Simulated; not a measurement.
Q: Species: Es2+. Configuration: [Rn] 5f10 7s1 (not the ground configuration). All-electron calculation, scalar-relativistic Kohn-Sham, r2SCAN, spin-unpolarised, spherical densities, finite nucleus; meta-GGA in the generalised Kohn-Sham scheme; Fermi nuclear charge, rms radius 5.85 fm (estimated from 0.836 A^(1/3) + 0.57 fm). Program: a radial shooting solver on a logarithmic mesh with Libxc functionals. Some entries of the table are withheld. Estimate them.

| orbital | occ. | eigenvalue (hartree) | <r^2> (bohr^2) |
|---|---|---|---|
| 1s | 2 | -5113.954 | 0.0002114 |
| 2s | 2 | -986.2271 | 0.003124 |
| 2p | 6 | (1) | 0.002917 |
| 3s | 2 | (2) | 0.02003 |
| 3p | 6 | -203.9829 | 0.02217 |
| 3d | 10 | -163.7875 | 0.01862 |
| 4s | 2 | -68.80451 | 0.09096 |
| 4p | 6 | -51.84338 | 0.1083 |
| 4d | 10 | -36.45176 | 0.1173 |
| 4f | 14 | -20.81214 | (3) |
| 5s | 2 | (4) | 0.3754 |
| 5p | 6 | -10.98292 | 0.4820 |
| 5d | 10 | (5) | 0.6504 |
| 6s | 2 | (6) | 1.798 |
| 6p | 6 | -1.63386 | 2.805 |
| 5f | 10 | -0.92495 | 1.456 |
| 7s | 1 | -0.62640 | 11.29 |

A: 
(1) 2p eigenvalue (hartree): -796.4887
(2) 3s eigenvalue (hartree): -255.9219
(3) 4f <r^2> (bohr^2): 0.1117
(4) 5s eigenvalue (hartree): -16.37515
(5) 5d eigenvalue (hartree): -5.72443
(6) 6s eigenvalue (hartree): -2.92113

The run behind this needed 0.27 s on one thread (processor not recorded).
